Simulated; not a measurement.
`C[SiH](F)[SiH2]F` → `C[Si]F` + `F[SiH3]` at 400 K and 1 bar (silylene formation by 1,1-elimination).

Gas-phase electronic energies from the program, PBE0-D4/def2-TZVP geometries. CCSD(T)/CBS adds triple-zeta CCSD(T) − MP2 to the extrapolated MP2 energy (def2 sets, frozen cores). This one scheme is used for every species. One conformer a species, not always the lowest.

| species | CCSD(T)/CBS energy (Eh) | H − E (kJ/mol) | S (J/(mol·K)) |
| --- | --- | --- | --- |
| `C[SiH](F)[SiH2]F` | -819.53717 | 217.0 | 412.1 |
| `C[Si]F` | -428.74649 | 120.0 | 307.1 |
| `F[SiH3]` | -390.72345 | 88.0 | 253.9 |

H − E and S are ideal-gas, rigid-rotor, harmonic terms from PBE0-D4/def2-TZVP, for one conformer and one mirror image of each species. 1 Eh = 2625.50 kJ/mol, R = 8.31446 J/(mol·K).

Q: By hand: ΔE, ΔH, ΔS and ΔG.

A: ΔE = (-428.74649) + (-390.72345) − (-819.53717) = 0.06723 Eh = 176.5 kJ/mol. Δ(H − E) = 120.0 + 88.0 − 217.0 = -9.0, so ΔH = 167.5 kJ/mol. ΔS = 307.1 + 253.9 − 412.1 = 148.9 J/(mol·K). ΔG = 167.5 − 400 × (148.9)/1000 = 107.9 kJ/mol.

Q: By hand: the equilibrium constant, and the temperature at which ΔG would vanish if ΔH and ΔS stayed fixed.

A: log₁₀ K = −ΔG/(RT ln 10) = -14.1. ΔG = 0 at ΔH/ΔS = 1125 K.

The number of gas molecules changes by +1, which sets the sign of ΔS. A doubt of 5 kJ/mol in ΔE shifts log₁₀ K by 0.7 here. Other conformers and mirror images would add mixing entropy, several J/(mol·K) or more a flexible species. Modes under 60 cm⁻¹, often nearly free rotors, make the harmonic entropy too high. These are equilibria of isolated gas molecules and say nothing of rates. Largest T1 diagnostic: 0.014 (customary marks: 0.02 for closed shells, 0.045 for open ones).

Wall times of runs on species here (5 to 11 atoms): PBE0-D4/def2-TZVP relaxation (3 runs), 2.8 to 21 s each; PBE0-D4/def2-TZVP vibrational analysis (3 runs), 7.5 s to 2.2 min each. They ran on 2 to 4 threads of Arm Neoverse N1 or Arm Neoverse V1 (where recorded). Some hosts were shared, and the program was a development build.
